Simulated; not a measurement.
Geometry optimisation, RKS r2SCAN-D4/6-31G*.

Input file:

```yaml
crystal:
  periodic: [false, false, false]
  atoms:
    - { symbol: C, position_ang: [-0.9918, 0.8551, -0.0999] }
    - { symbol: C, position_ang: [-0.7068, -0.0942, 1.0128] }
    - { symbol: Si, position_ang: [0.9696, -0.7693, 0.4969] }
    - { symbol: C, position_ang: [0.7579, -0.1873, -1.2728] }
    - { symbol: O, position_ang: [-0.6636, 0.3114, -1.3956] }
    - { symbol: H, position_ang: [-0.5012, 1.8643, 0.0067] }
    - { symbol: H, position_ang: [-1.52574, 0.45718, -1.85988] }
    - { symbol: H, position_ang: [-1.3779, -0.9048, 1.0005] }
    - { symbol: H, position_ang: [-0.7029, 0.4013, 2.0396] }
    - { symbol: H, position_ang: [2.1077, -0.0108, 1.182] }
    - { symbol: H, position_ang: [1.0736, -2.2461, 0.6969] }
    - { symbol: H, position_ang: [0.8133, -1.0095, -1.9678] }
    - { symbol: H, position_ang: [1.3276, 0.6314, -1.5572] }
basis:
  gaussian: { orbitals: "6-31G*" }
hamiltonian:
  xc: r2scan
  dispersion: d4
relax:
  f_tol: 0.02
  max_steps: 50
output:
  orbitals: {}
```

Command:

```bash
$ dft run input.yaml --threads 2 --pin off --max-ram 3072MiB --backend cpu --events-out ev --progress --plain --runs-dir out
```

**Question.** Where does it end, and by what steps?

**Answer.** The run ended unconverged. After 49 steps the energy has fallen by 2.813 eV; O5 moved furthest, 0.92 Å. Parted: C2–Si3, C4–O5.

```
step  energy less start (eV)  largest force component (eV/Å)  accepted
   0                  0.0000                           3.159       yes
   2                 -1.1215                           1.157       yes
   4                 -1.2557                           2.687        no
   6                 -1.4326                           0.581       yes
   8                 -1.4945                           0.417        no
  10                 -1.5176                           0.378       yes
  12                 -1.5293                           0.225       yes
  14                 -1.5602                           0.538       yes
  16                 -1.7461                           1.017       yes
  18                 -2.2045                           1.073       yes
  20                 -2.4453                           1.021       yes
  22                 -2.6082                           0.917       yes
  24                 -2.6696                           0.630       yes
  26                 -2.6943                           0.109       yes
  28                 -2.6967                           0.064       yes
  30                 -2.6978                           0.065       yes
  32                 -2.6988                           0.188       yes
  34                 -2.6996                           0.439        no
  36                 -2.7062                           0.143       yes
  38                 -2.7125                           0.458       yes
  40                 -2.7441                           0.220       yes
  42                 -2.7823                           0.490       yes
  44                 -2.8045                           0.333       yes
  46                 -2.8108                           0.077       yes
  48                 -2.8121                           0.039       yes
  49                 -2.8125                           0.028       yes
```

```xyz
13
Properties=species:S:1:pos:R:3
C -1.046 0.827 0.219
C -1.427 0.304 1.394
Si 1.435 -0.881 -0.012
C 1.453 -0.518 -1.690
O -1.481 0.346 -0.973
H -0.398 1.708 0.174
H -0.694 0.322 -1.564
H -2.071 -0.571 1.430
H -1.138 0.784 2.324
H 2.152 -0.056 0.988
H 0.797 -2.106 0.519
H 1.010 -1.193 -2.421
H 1.987 0.335 -2.106
```

The run took 3 min on 2 threads of Arm Neoverse V1, with other jobs on the host, peak memory 0.16 GiB.
